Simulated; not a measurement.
Spin polarisation of the 5f2 shell in neutral protactinium. Start: [Rn] 5f(up 1, down 1) 6d(up 0.5, down 0.5) 7s2; electrons of 5f are moved from spin down to spin up, other shells keep equal spins. All-electron calculation, non-relativistic Kohn-Sham, SCAN, spin-polarised, spherical densities, point nucleus; meta-GGA in the generalised Kohn-Sham scheme. Program: a radial shooting solver on a logarithmic mesh with Libxc functionals.

[
 {"moment (Bohr magnetons)": "0", "E - E(0) (eV)": "0.000", "e(5f up) (eV)": "-8.301", "e(5f down) (eV)": "-8.301", "7s down minus up (eV)": "0.000", "6d down minus up (eV)": "0.000"},
 {"moment (Bohr magnetons)": "0.5", "E - E(0) (eV)": "-0.058", "e(5f up) (eV)": "-8.518", "e(5f down) (eV)": "-8.074", "7s down minus up (eV)": "0.043", "6d down minus up (eV)": "0.135"},
 {"moment (Bohr magnetons)": "1", "E - E(0) (eV)": "-0.225", "e(5f up) (eV)": "-8.725", "e(5f down) (eV)": "-7.840", "7s down minus up (eV)": "0.099", "6d down minus up (eV)": "0.261"},
 {"moment (Bohr magnetons)": "1.5", "E - E(0) (eV)": "-0.501", "e(5f up) (eV)": "-8.920", "e(5f down) (eV)": "-7.596", "7s down minus up (eV)": "0.146", "6d down minus up (eV)": "0.387"}
]

At moment 1.5 the spin-polarisation energy is -0.501 eV and the 5f exchange splitting 1.323 eV, that is 0.882 eV per Bohr magneton; E = -I m^2/4 would give I = 0.891 eV.

Time and hardware: 5 timed runs behind this took 0.54 to 1 s of wall time each (median 0.79 s), on one thread (processor not recorded).
